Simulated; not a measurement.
A set of 12 reactions (substitution), with CCSD(T)/CBS values in kJ/mol:

```
                                                                                  reaction     ΔE
                                 `CC(C)(C)C` + `N=C1O[SiH]1O` → `CO[SiH]1OC1=N` + `CC(C)C`   63.4
                                          `COC(=O)C(=O)OC` + CH₃OH → `COC(=O)OC` + `COC=O`  -47.4
                                           `[AlH2][CH2]CBr` + H–F → `FCBr` + `[CH3][AlH2]`   54.1
                                             `C=C[CH2][GaH2]` + `BN` → `BNCC=C` + `[GaH3]`   71.5
                                                               `OC=S` + H₂S → `S=CS` + H₂O  -21.6
                        `CCCCCC(C)C` + `[OH][AlH][CH2]F` → `C[O][AlH][CH2]F` + `CCCCC(C)C`   61.1
`C[SiH2][SnH2][CH3]` + `[NH2][In]([OH])[SH]` → `C[O][In]([NH2])[SH]` + `[CH3][SnH2][SiH3]`  100.2
                              `CC(=O)N(C)C` + `C[NH][GaH2]` → `C[N](C)[GaH2]` + `CNC(C)=O`   -2.9
                                                    `CC(C)(C)C` + HBr → `CC(C)(C)Br` + CH₄   -9.9
                                                 `CO[Si]OC` + `NC=O` → `CNC=O` + `CO[Si]O`  -47.6
                    `CS[SiH](F)S` + `C[NH][SnH2][OH]` → `C[N](C)[SnH2][OH]` + `F[SiH](S)S`   19.4
                                `CC[SiH](F)[SiH3]` + `C#CCO` → `C#CCOCC` + `F[SiH2][SiH3]`   66.7
```

Program: an electronic-structure code. Geometries: PBE0-D4/def2-TZVP. ΔE: electronic, gas phase. CBS: MP2 limit from def2 TZ/QZ plus the TZ coupled-cluster correction, frozen cores. This one scheme is used for every species. Functionals use def2-TZVPP. B3LYP here is the variant with VWN-RPA as its local correlation; programs differ in this. def2 core potentials past Kr. For Br, Ga, In, Sn outer-core shells are correlated without core-valence functions, which leaves a few kJ/mol of doubt a bond. Scalar relativity is left out up to krypton. Each species was taken in one conformer, which may not be the lowest.

(1) Give the mean, mean absolute and largest difference (level minus CCSD(T)/CBS, kJ/mol) for: PBE0-D4, B3LYP-D4, ωB97X-V, ωB97M-V, B2PLYP, r2SCAN, PBE0, HF/def2-TZVPP, MP2/def2-TZVPP, CCSD/def2-TZVPP, CCSD(T)/def2-TZVPP, HF/def2-QZVPP, MP2/CBS(def2), CCSD/CBS(def2). (An estimate is asked.)

The largest T1 diagnostic in the set is 0.018, for `S=CS` (customary mark 0.02).

CCSD(T)/CBS is a level of theory with its own doubt, and the functionals carry their triple-zeta basis error, so these figures describe this set and don't rank the functionals.

Answers

(1) Computed: 
| level | mean | mean absolute | largest |
| --- | --- | --- | --- |
| PBE0-D4 | -1.4 | 3.8 | -10.2 |
| B3LYP-D4 | -4.6 | 7.7 | -17.0 |
| ωB97X-V | -3.7 | 7.7 | -17.9 |
| ωB97M-V | -1.5 | 4.9 | -14.9 |
| B2PLYP | -4.0 | 6.1 | -15.6 |
| r2SCAN | -2.5 | 5.0 | -19.4 |
| PBE0 | -2.6 | 4.8 | -15.1 |
| HF/def2-TZVPP | -10.4 | 16.4 | -40.5 |
| MP2/def2-TZVPP | 1.7 | 2.8 | 6.7 |
| CCSD/def2-TZVPP | -2.2 | 4.9 | -11.3 |
| CCSD(T)/def2-TZVPP | -1.4 | 3.1 | 6.5 |
| HF/def2-QZVPP | -10.5 | 16.8 | -42.4 |
| MP2/CBS(def2) | 3.1 | 5.7 | 11.7 |
| CCSD/CBS(def2) | -0.8 | 1.8 | -5.7 |

Wall-clock times of runs on species here (2 to 26 atoms): PBE0-D4/def2-TZVPP single point (47 runs), 0.15 to 15 s each on 2 to 6 threads, plus one NVIDIA H100 GPU for 8 of the runs; wB97X-V/def2-TZVPP single point (47 runs), 0.4 to 18 s each on 2 to 6 threads, plus one NVIDIA H100 GPU for 8 of the runs; wB97M-V/def2-TZVPP single point (47 runs), 0.55 to 27 s each on 2 to 6 threads, plus one NVIDIA H100 GPU for 8 of the runs; CCSD(T)/def2-QZVPP single point (11 runs), 0.75 s to 6.2 min each on 2 threads, plus one NVIDIA H100 GPU for one of the runs; MP2/def2-QZVPP single point (33 runs), 3.3 to 45 s each on 2 to 6 threads, plus one NVIDIA H100 GPU for 8 of the runs; PBE0-D4/def2-TZVP vibrational analysis (37 runs), 0.8 s to 6.7 min each on 2 to 4 threads, plus one NVIDIA H100 GPU for 3 of the runs. They ran on various AMD EPYC, Arm Neoverse and Intel Xeon processors (where recorded). Some hosts and some GPUs were shared, and the program was a development build.
